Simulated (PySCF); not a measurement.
These 4 structures share the formula C3H6F2Ge. Theory: PBE0-D3(BJ)/def2-SVP geometry optimisation, gas phase in PySCF. Energies are electronic, without zero-point or thermal terms, for one conformer each. No frequencies were run at this level. Point groups hold within 0.08 Å.

**Question.** Rank from lowest to highest electronic energy at this level (kcal/mol).
A. `[CH2:1]=[C:2]([GeH3:3])[CH:4]([F:5])[F:6]` with C1–C2–C4–F5 -131°
B. `[CH2:1]=[C:2]([CH2:3][F:4])[GeH2:5][F:6]` with C1–C2–C3–F4 -142°, C1–C2–Ge5–F6 -123°
C. `[F:1][C@@H:2]1[CH2:3][C@H:4]([F:5])[GeH2:6]1` with F1–C2–C3–C4 -146°, C2–C3–C4–F5 146°, C3–C4–Ge6–C2 -18°, F1–C2–Ge6–C4 136°
D. `[F:1][C@@H:2]1[CH2:3][GeH2:4][C@H:5]1[F:6]` with F1–C2–C3–Ge4 -88°, C2–C3–Ge4–C5 -19°, C3–Ge4–C5–F6 -92°, F1–C2–C5–Ge4 90°

**Answer.** B (0.0), A (18.5), D (23.6), C (27.9).

As drawn, the lowest has a C=C bond outside aromatic rings, which the highest lacks; the highest has a four-membered ring, which the lowest lacks.

```csv
SMILES,E (Eh),E rel (kcal/mol),dipole (D),point group,"A, B, C (MHz)"
C=[C](CF)[GeH2][F],-2393.52521,0.0,3.02,C1,"3045, 1791, 1359"
C=[C]([GeH3])C(F)F,-2393.49570,18.5,2.18,C1,"3286, 1486, 1262"
F[C@@H]1[CH2][GeH2][C@H]1F,-2393.48760,23.6,0.90,C1,"2917, 2183, 1572"
F[C@@H]1C[C@H](F)[GeH2]1,-2393.48074,27.9,1.70,Cs,"3007, 1992, 1313"
```

**Question.** How do the relative energies change in single points at B3LYP/pcSseg-1 (no added dispersion term) on the same geometries?

**Answer.** 
```csv
SMILES,PBE0-D3(BJ)/def2-SVP (kcal/mol),B3LYP/pcSseg-1 (kcal/mol),shift
C=[C](CF)[GeH2][F],0.0,0.0,0.0
C=[C]([GeH3])C(F)F,18.5,21.8,+3.3
F[C@@H]1[CH2][GeH2][C@H]1F,23.6,32.9,+9.3
F[C@@H]1C[C@H](F)[GeH2]1,27.9,37.4,+9.5
```

Each column counts from its own lowest isomer. The order is unchanged; the largest shift is 9.5 kcal/mol.

Wall time of the runs with 12 atoms in the input: B3LYP/pcSseg-1 NMR shielding (4 runs), 14 to 17 s each; PBE0-D3(BJ)/def2-SVP geometry optimisation (4 runs), 59 to 89 s each. They ran on one thread of Arm Neoverse V1 or Arm Neoverse V2. Each time covers all that its run computed. The hosts were shared with other jobs.
